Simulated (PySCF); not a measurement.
Isomers of C6H8N2OSi, from PBE0-D3(BJ)/def2-SVP geometry optimisation, gas phase (PySCF 2.14.0). One conformer each, no zero-point energy, no frequencies.

Question: Which is lowest in electronic energy at this level?
A. `[CH:1]#[C:2][c:3]1[c:4]([O:5][SiH3:6])[cH:7][n:8][n:9]1[CH3:10]` with C3–C4–O5–Si6 -177°: A = 1939, B = 789.2, C = 566.7 MHz, dipole 0.76 D
B. `[N:1]#[C:2][C:3]1([C:4]#[N:5])[CH2:6][O:7][CH2:8][CH2:9][SiH2:10]1` with C2–C3–C6–O7 56°, C3–C6–O7–C8 75°, C6–O7–C8–C9 -71°, O7–C8–C9–Si10 56°: A = 1593, B = 970.6, C = 913.9 MHz, dipole 5.52 D
C. `[CH:1]#[C:2][Si@H:3]([O:4][CH3:5])[n:6]1[cH:7][cH:8][n:9][cH:10]1` with C2–Si3–O4–C5 35°, C2–Si3–N6–C7 50°: A = 1986, B = 747.6, C = 640.8 MHz, dipole 5.13 D
D. `[CH:1]#[C:2][c:3]1[cH:4][n:5]([SiH2:6][O:7][CH3:8])[cH:9][n:10]1` with C4–N5–Si6–O7 178°, N5–Si6–O7–C8 178°: A = 4992, B = 496.4, C = 455.3 MHz, dipole 5.55 D
E. `[CH:1]#[C:2][SiH2:3][n:4]1[cH:5][n:6][cH:7][c:8]1[O:9][CH3:10]` with C2–Si3–N4–C5 0°, C7–C8–O9–C10 1°: A = 2207, B = 767.9, C = 575.7 MHz, dipole 2.91 D

Answer: C. That is `C#C[Si@H](OC)n1ccnc1`, 9.0 kcal/mol below the next.

```csv
SMILES,mapped SMILES,E (Eh),relative (kcal/mol),relative (kJ/mol),dipole (D)
C#C[Si@H](OC)n1ccnc1,[CH:1]#[C:2][Si@H:3]([O:4][CH3:5])[n:6]1[cH:7][cH:8][n:9][cH:10]1,-706.67197,0.0,0.0,5.13
C#Cc1cn([SiH2]OC)cn1,[CH:1]#[C:2][c:3]1[cH:4][n:5]([SiH2:6][O:7][CH3:8])[cH:9][n:10]1,-706.65757,9.0,37.8,5.55
N#CC1(C#N)COCC[SiH2]1,[N:1]#[C:2][C:3]1([C:4]#[N:5])[CH2:6][O:7][CH2:8][CH2:9][SiH2:10]1,-706.63699,21.9,91.8,5.52
C#C[SiH2]n1cncc1OC,[CH:1]#[C:2][SiH2:3][n:4]1[cH:5][n:6][cH:7][c:8]1[O:9][CH3:10],-706.62441,29.8,124.9,2.91
C#Cc1c(O[SiH3])cnn1C,[CH:1]#[C:2][c:3]1[c:4]([O:5][SiH3:6])[cH:7][n:8][n:9]1[CH3:10],-706.61848,33.6,140.4,0.76
```

As drawn, the lowest has an Si–C bond, which the highest lacks; the highest has an N–N linkage, which the lowest lacks.

Timing: 5 timed runs behind this (PBE0-D3(BJ)/def2-SVP geometry optimisation; inputs of 18 atoms) needed 3.2 to 8.4 min of wall time each (median 3.7 min), on one thread of Arm Neoverse N1 or Intel Xeon at 2.7 GHz. The hosts were shared with other jobs, which can slow a run.
